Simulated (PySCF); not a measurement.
Compound: C8H12.
Numbering: `[CH3:1][C:2]1=[CH:3][C@@H:4]2[CH2:5][CH2:6][C@H:7]1[CH2:8]2` (hydrogens: H9, H10, H11 on C1; H12 on C3; H13 on C4; H14, H15 on C5; H16, H17 on C6; H18 on C7; H19, H20 on C8)

The same species was optimised twice, with GFN2-xTB and with PBE0-D3(BJ)/def2-SVP (PySCF), and the same property calculations (PySCF, gas phase) were run on both structures.

```csv
coordinate,GFN2-xTB,PBE0-D3(BJ)/def2-SVP,change
C2=C3 (Å),1.330,1.344,+0.014
C4–C5 (Å),1.547,1.556,+0.009
C6–C7 (Å),1.546,1.555,+0.009
C5–C6 (Å),1.540,1.549,+0.009
C3–C4 (Å),1.507,1.513,+0.006
C2–C7 (Å),1.514,1.520,+0.006
C4–C8 (Å),1.532,1.536,+0.004
C7–C8 (Å),1.531,1.534,+0.003
C1–C2 (Å),1.486,1.487,+0.001
C1–C2–C7 (°),123.1,123.6,+0.5
C1–C2–C3 (°),130.1,129.6,-0.5
C3–C4–C5 (°),105.8,106.2,+0.4
C3–C2–C7 (°),106.8,106.5,-0.3
C4–C8–C7 (°),93.3,93.6,+0.3
C2–C7–C6 (°),105.6,105.8,+0.2
C3–C4–C8 (°),100.4,100.2,-0.2
C5–C4–C8 (°),100.7,100.6,-0.1
```

Rotational constants: A = 3608, B = 1992, C = 1833 MHz (GFN2-xTB) against A = 3559, B = 1975, C = 1816 MHz (PBE0-D3(BJ)/def2-SVP). Point groups within 0.08 Å: C1 and C1.

On the GFN2-xTB structure: HOMO (eV) -6.53 [PBE0/pcSseg-1]; LUMO (eV) 0.76 [PBE0/pcSseg-1]; dipole (D) 0.33 [PBE0/pcSseg-1]; GIAO shielding of C1 (ppm) 168.8 [PBE0/pcSseg-1]; GIAO shielding of C2 (ppm) 31.9 [PBE0/pcSseg-1]; GIAO shielding of C3 (ppm) 50.1 [PBE0/pcSseg-1]; GIAO shielding of C4 (ppm) 141.3 [PBE0/pcSseg-1]; GIAO shielding of C5 (ppm) 157.0 [PBE0/pcSseg-1]; GIAO shielding of C6 (ppm) 160.1 [PBE0/pcSseg-1]; GIAO shielding of C7 (ppm) 137.3 [PBE0/pcSseg-1]; GIAO shielding of C8 (ppm) 134.7 [PBE0/pcSseg-1].

Question: What do these properties become on the PBE0-D3(BJ)/def2-SVP structure?

Answer: 
```
                                    property          level  on GFN2-xTB  on PBE0-D3(BJ)/def2-SVP  change
                                   HOMO (eV)  PBE0/pcSseg-1        -6.53                    -6.51   +0.02
                                   LUMO (eV)  PBE0/pcSseg-1         0.76                     0.65   -0.11
                                  dipole (D)  PBE0/pcSseg-1         0.33                     0.38   +0.05
energy, GFN2-xTB geometry as zero (kcal/mol)  PBE0/pcSseg-1          0.0                     -0.5    -0.5
                  GIAO shielding of C1 (ppm)  PBE0/pcSseg-1        168.8                    167.0    -1.8
                  GIAO shielding of C2 (ppm)  PBE0/pcSseg-1         31.9                     29.3    -2.6
                  GIAO shielding of C3 (ppm)  PBE0/pcSseg-1         50.1                     46.3    -3.8
                  GIAO shielding of C4 (ppm)  PBE0/pcSseg-1        141.3                    139.2    -2.1
                  GIAO shielding of C5 (ppm)  PBE0/pcSseg-1        157.0                    154.8    -2.2
                  GIAO shielding of C6 (ppm)  PBE0/pcSseg-1        160.1                    157.8    -2.3
                  GIAO shielding of C7 (ppm)  PBE0/pcSseg-1        137.3                    135.5    -1.8
                  GIAO shielding of C8 (ppm)  PBE0/pcSseg-1        134.7                    133.2    -1.5
```

The heavy atoms differ by 0.016 Å rms after alignment. Among bonds between heavy atoms C2=C3 changes most (+0.014 Å). Changes are differences of the printed values. Neither structure is proved a minimum here.

Wall-clock times with 20 atoms in the input: PBE0/pcSseg-1 NMR shielding (2 runs), 32 to 43 s each; PBE0-D3(BJ)/def2-SVP geometry optimisation, 85 s. They ran on one thread (processor not recorded). Each time covers all that its run computed.
